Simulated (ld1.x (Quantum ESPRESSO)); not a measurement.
Pseudopotential generation for U (Z = 92): ultrasoft, PBE, scalar-relativistic.

ld1.x (Quantum ESPRESSO) 7.5 input, shortened:

```
&input
   title='U', zed=92., rel=1, dft='PBE', iswitch=3,
   config='[Rn] 5f3 6d1 7s2 7p0'
 /
 &inputp
   pseudotype=3, tm=.true., lloc=-1, rcloc=1.75,
   nlcc=.true., new_core_ps=.true., rcore=1.05
 /
8
6S  1  0   2.00   0.00  1.85  2.20  0.0
7S  2  0   2.00   0.00  1.85  2.20  0.0
6P  2  1   6.00   0.00  2.35  2.75  0.0
7P  3  1   0.00   0.00  2.35  2.75  0.0
6D  3  2   1.00   0.00  2.35  2.85  0.0
6D  3  2   0.00   1.30  2.35  2.85  0.0
5F  4  3   3.00   0.00  1.30  1.55  0.0
5F  4  3   0.00   0.35  1.30  1.55  0.0
 &test
   configts(1)='5f3 6s2 6p6 6d1 7s2 7p0'
 /
```

All-electron outer shells of the reference configuration (PBE, scalar-relativistic, ld1.x):

```csv
shell,level (eV),outermost node (bohr),outermost maximum (bohr)
5p,-207.22,0.41,0.71
5d,-98.98,0.43,0.80
6s,-47.86,0.78,1.35
6p,-23.24,0.89,1.61
7s,-4.23,1.75,3.50
5f,-3.34,0.44,1.05
6d,-2.33,1.07,2.41
7p,-1.15,2.22,4.97
```

Calculated quality:

- Configuration tests: test run stopped at test 2 of 7 (negative rho)
- Lowest eigenvalue of the overlap operator: -0.83 (d channel); it is negative, so in a basis up to 400 Ry S is not positive definite and the file is unfit for use

An occupied level of the Bessel-basis test differs from the generator's by 1.04 Ry, so cutoffs and ghosts were not judged. Its overlap operator is not positive definite in a basis up to 400 Ry (lowest eigenvalue p -0.15, d -0.83), so the file is unfit for use: the generalised eigenproblem breaks down once the basis is large enough, and its test numbers describe a broken file. The potential misses its own reference levels by up to 1.1 eV, so it is not fit for use.

Generation and tests took about 3.9 s on one core of a shared server CPU.
